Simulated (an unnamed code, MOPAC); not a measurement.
Species: C₂HO₂, charge 1, multiplicity 1. SMILES: O=C=C=[OH+]

Atoms: O1, C2, C3, O4, H5. Bonds: O1-C2, O1-H5, C2-C3, C3-O4.

Bond lengths (Å) and angles (degrees) optimised at PM3 with MOPAC; MNDO with MOPAC; PBE/6-31G* with the unnamed code, each started from the B3LYP-D3(BJ)/def2-TZVP structure (unnamed code) of the last column. A row stands for all coordinates that are equal there. 6-31G* holds six Cartesian d functions. No wavenumbers were computed at MNDO, PBE/6-31G*, so these may be saddle points.

| coordinate | PM3 | MNDO | PBE/6-31G* | B3LYP-D3(BJ)/def2-TZVP |
|---|---|---|---|---|
| O1-C2 | 1.222 | 1.248 | 1.253 | 1.234 |
| O1-H5 | 0.962 | 0.962 | 1.003 | 0.986 |
| C2-C3 | 1.526 | 1.519 | 1.506 | 1.558 |
| C3-O4 | 1.129 | 1.152 | 1.153 | 1.123 |
| O1-C2-C3 | 128.6 | 127.6 | 124.6 | 121.8 |
| C2-C3-O4 | 158.6 | 153.4 | 145.7 | 146.7 |
| C2-O1-H5 | 127.3 | 129.5 | 122.6 | 124.2 |

Mean signed difference of all 4 bond lengths from B3LYP-D3(BJ)/def2-TZVP: PM3 -0.016 Å, MNDO -0.005 Å, PBE/6-31G* 0.003 Å.
